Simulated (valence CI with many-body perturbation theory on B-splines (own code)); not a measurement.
Values are calculated unless marked as measured or tabulated.
**Run record, Md LXXXVIII**

The program does CI of the valence electrons with many-body perturbation theory for a frozen closed Dirac-Fock core.

Command, and the settings that its task file holds:

```sh
python run_cv.py task.json out
```

```
atom Md  Z=101  mass_number=258  rms_radius_fm=5.8921
core [Ne]
valence 3s2 3p2
avg = 1
basis = S
breit = 1
cap = 10000
capref = 1200
cscale = 1
de = 0.0
dress = 0
eps = 2e-08
extrap = 1
h = 0.27
hh = 1
l2 = 3
lcore = 6
maxit = 60
n2 = 5
natural = 1
nlev = 21
nno = [3, 3, 3, 2, 1]
nroot = 26
ns = 3
nsp = [3, 3, 2, 1, 0]
pt2 = 1
qed = 1
rpa = 1
s1 = 1
s2 = 1
s3 = 1
screen = 1
tol = 2e-05
whole = 1
```

Log. The first blocks belong to the next ion, which gives the ionisation energy. Fields: 2J, parity (1 odd), roots, reference size, generating configurations, candidates as configurations/state functions, variational space P, stored matrix elements, Davidson steps; e2 is the range of second-order energies in hartree. The first line gives the box (bohr), its intervals, the orbitals and the steps of their self-consistent field. Window is the range of levels sought, series limit the energy at which the first omitted orbital would enter, core excitation an estimate of the first excitation out of the core, left out the lowest levels not solved, and shifts from estimates the range by which levels moved from their first estimate, all in cm⁻¹.

```
rmax 1.0 intervals 52 orbitals 36 references ['3s2 3p2', '3s2 3p 3d', '3s 3p3', '3s2 3d2', '3s 3p2 3d'] scf 2 t 0.7
2J=1 par=1 roots 2 ref 37 generators 2 cand 653/940 P 586/864 nnz 0 it 0
2J=1 par=1 roots 2 ref 37 generators 4 cand 338/481 P 663/980 nnz 0 it 0
   second order: generators 7 cand 487/731 e2 -0.00000 -0.00000
reference levels 488, estimated 121, window 30183345 1/cm; series limit 81284466, core excitation 124100255
2J=0 par=0 roots 3 ref 24 generators 6 cand 1215/1845 P 1959/3105 nnz 8.3e+05 it 3
2J=0 par=0 roots 3 ref 24 generators 9 cand 1221/2001 P 2074/3305 nnz 9.5e+05 it 4
   second order: generators 12 cand 1106/1801 e2 -0.00000 -0.00000
2J=2 par=0 roots 3 ref 41 generators 3 cand 1346/4989 P 1150/3557 nnz 1.4e+06 it 4
2J=2 par=0 roots 3 ref 41 generators 6 cand 2248/8763 P 1919/6626 nnz 4.9e+06 it 5
   second order: generators 9 cand 1718/7354 e2 -0.00001 -0.00000
2J=4 par=0 roots 5 ref 62 generators 7 cand 2541/11603 P 1220/3583 nnz 1.3e+06 it 4
2J=4 par=0 roots 5 ref 62 generators 12 cand 2923/16930 P 2469/9933 nnz 9.4e+06 it 5
   second order: generators 18 cand 1674/10580 e2 -0.00002 -0.00001
2J=4 par=1 roots 7 ref 66 generators 10 cand 3047/16398 P 1125/3584 nnz 1.4e+06 it 4
2J=4 par=1 roots 7 ref 66 generators 16 cand 2968/16816 P 2476/9997 nnz 9.2e+06 it 5
   second order: generators 19 cand 1617/10403 e2 -0.00002 -0.00000
2J=2 par=1 roots 6 ref 55 generators 10 cand 3003/12551 P 1306/3572 nnz 1.3e+06 it 4
2J=2 par=1 roots 6 ref 55 generators 16 cand 2650/11532 P 2448/8031 nnz 5.7e+06 it 5
   second order: generators 19 cand 1990/9761 e2 -0.00002 -0.00000
2J=6 par=1 roots 4 ref 57 generators 7 cand 2704/15863 P 1104/3574 nnz 1.4e+06 it 4
2J=6 par=1 roots 4 ref 57 generators 13 cand 2878/17256 P 2260/9233 nnz 8.2e+06 it 5
   second order: generators 16 cand 1722/11597 e2 -0.00002 -0.00001
2J=6 par=0 roots 2 ref 44 generators 4 cand 2480/14951 P 943/3560 nnz 1.5e+06 it 4
2J=6 par=0 roots 2 ref 44 generators 5 cand 2486/14770 P 1921/8664 nnz 8e+06 it 5
   second order: generators 10 cand 1764/10500 e2 -0.00002 -0.00001
2J=0 par=1 roots 3 ref 21 generators 6 cand 1498/2438 P 1922/3015 nnz 8.2e+05 it 3
2J=0 par=1 roots 3 ref 21 generators 7 cand 1436/2555 P 2003/3137 nnz 8.7e+05 it 4
   second order: generators 10 cand 1355/2433 e2 -0.00001 -0.00000
2J=8 par=0 roots 1 ref 34 generators 3 cand 2044/12249 P 1122/3542 nnz 1.4e+06 it 4
2J=8 par=0 roots 1 ref 34 generators 4 cand 1988/11928 P 1776/6832 nnz 4.9e+06 it 5
   second order: generators 7 cand 1627/9387 e2 -0.00002 -0.00002
2J=8 par=1 roots 1 ref 38 generators 3 cand 1948/10385 P 955/3548 nnz 1.6e+06 it 4
2J=8 par=1 roots 1 ref 38 generators 3 cand 1685/9375 P 1241/4824 nnz 3e+06 it 4
   second order: generators 6 cand 1865/10250 e2 -0.00002 -0.00002
left out: unestimated 45664536, estimated 32132300, shifts from estimates 0 to 109
```

Q: What became of the run, and why?

A: It gave no result: the setting left no core shell for the response of the core. The program said: "need at least one array to concatenate".

Cost: the calculation behind this lasted 7.9 s of wall time on one thread of Arm Neoverse V1. The host was shared, so the time is rough.
